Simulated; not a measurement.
Species: Sg86+. Configuration: [Ar] 3d2 (the NIST ground configuration).

All-electron calculation, scalar-relativistic Kohn-Sham, BLYP, spin-polarised, spherical densities, finite nucleus; open shells are filled with parallel spins first (spin-orbit coupling, left out, can overturn this in heavy ions); Fermi nuclear charge, rms radius 5.97 fm (estimated from 0.836 A^(1/3) + 0.57 fm). Program: a radial shooting solver on a logarithmic mesh with Libxc functionals.

Energy parts (hartree):
| part | energy |
|---|---|
| total | -30828.1299 |
| kinetic | 41278.0830 |
| electron-nucleus | -74522.5671 |
| Hartree | 2729.7721 |
| exchange-correlation | -313.4179 |

Orbitals (lengths in bohr, moments of r in powers of bohr):
| orbital | occ. | eigenvalue (hartree) | <r^4> | <r> | <1/r> |
|---|---|---|---|---|---|
| 1s up | 1 | -6383.134 | 8.787e-08 | 0.01087 | 163.2 |
| 1s down | 1 | -6383.127 | 8.787e-08 | 0.01087 | 163.2 |
| 2s up | 1 | -1493.858 | 0.00001082 | 0.04535 | 38.77 |
| 2s down | 1 | -1493.322 | 0.00001080 | 0.04533 | 38.79 |
| 2p up | 3 | -1227.730 | 0.00001164 | 0.04430 | 29.27 |
| 2p down | 3 | -1227.223 | 0.00001162 | 0.04428 | 29.28 |
| 3s up | 1 | -576.0077 | 0.0003247 | 0.1135 | 14.70 |
| 3s down | 1 | -575.1904 | 0.0003254 | 0.1135 | 14.69 |
| 3p up | 3 | -501.2419 | 0.0004129 | 0.1190 | 12.09 |
| 3p down | 3 | -500.4830 | 0.0004140 | 0.1191 | 12.08 |
| 3d up | 2 | -457.7458 | 0.0002961 | 0.1075 | 11.00 |
| 3d down | 0 | -456.8005 | 0.0002973 | 0.1076 | 10.99 |

The highest occupied level is 3d up at -12455.9 eV. Summed over all electrons, <r^2> = 0.1746 bohr^2, which gives a Langevin (diamagnetic) susceptibility term of -0.138 x 10^-6 cm^3/mol. The electron density at the nucleus is 2.324e+07 e/bohr^3 (large components only). The spin density at the nucleus is -450 e/bohr^3 (1s -61, 2s -1227, 3s 838). Spin moment in Bohr magnetons: 2.

Time and hardware: the run behind this took 0.1 s (wall time) on one thread (processor not recorded).
